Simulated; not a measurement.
Reactions of F₂H₃NSi, SMILES `N[SiH](F)F`.

Calculated with an electronic-structure code (gas phase, PBE0-D4/def2-TZVP geometries, no zero-point term in ΔE). CBS: MP2 limit from def2 TZ/QZ plus the TZ coupled-cluster correction, frozen cores. This one scheme is used for every species. DFT in def2-TZVPP. Open shells (•) are unrestricted, without spin–orbit coupling. For Br, Ge, Se outer-core shells are correlated without core-valence functions, which leaves a few kJ/mol of doubt a bond. Scalar relativity is left out up to krypton. One conformer a species, not always the lowest.

```
                                                                  reaction  ωB97X-V (kcal/mol)  ωB97M-V (kcal/mol)  CCSD(T)/CBS(def2) (kcal/mol)
         `N[SiH](F)F` + `C[B](Cl)[GeH3]` → `N[SiH](F)Cl` + `C[B](F)[GeH3]`                 0.3                 0.3                           2.2
              `N[SiH](F)F` + `N[SiH](O)O` → `N[Si@H](F)O[Si@@H](N)O` + H–F                 4.9                 4.9                           3.9
                              `N[SiH](F)F` + H₂Se → `F[SiH](F)[SeH]` + NH₃                 4.1                 4.2                           3.3
          `N[SiH](F)F` + `F[C](F)F`• → `[NH][SiH](F)F`• + trifluoromethane                 9.0                 8.4                           8.7
                                  `N[SiH](F)F` + HCl → `F[SiH](F)Cl` + NH₃                -6.8                -6.8                          -6.8
                                  `N[SiH](F)F` + HBr → `F[SiH](F)Br` + NH₃                -4.5                -4.6                          -5.1
 `N[SiH](F)F` + `N[SiH2]C[SiH](N)Cl` → `N[SiH2]C[SiH](N)F` + `N[SiH](F)Cl`                 1.8                 2.1                           2.4
`N[SiH](F)F` + `N[SiH2]C[SiH](N)F` → `N[Si@H](F)C[Si@@H](N)F` + `N[SiH2]F`                -1.7                -1.7                          -1.0
                           `N[SiH](F)F` + `C#COC` → `CO[SiH](N)F` + `C#CF`                23.1                23.0                          24.1
                     `N[SiH](F)F` + `N[SiH2]S` → `N[SiH2]S[SiH](N)F` + H–F                19.2                18.7                          18.3
```

Largest T1 diagnostic: 0.014, for `F[C](F)F`•.

Wall times of runs on species here (2 to 15 atoms): PBE0-D4/def2-TZVPP single point (26 runs), 0.15 to 37 s each on 2 to 4 threads, plus one NVIDIA H100 GPU for 5 of the runs; B97M-V/def2-TZVPP single point (21 runs), 0.45 to 16 s each on 2 to 4 threads; CCSD(T)/def2-TZVPP single point (26 runs), 0.25 s to 3.3 min each on 2 to 4 threads, plus one NVIDIA H100 GPU for 7 of the runs; PBE0-D4/def2-TZVP vibrational analysis (20 runs), 1.2 s to 2.3 min each on 2 to 4 threads. They ran on various AMD EPYC and Arm Neoverse processors (where recorded). Some hosts and some GPUs were shared, so the times are rough. The program was a development build.
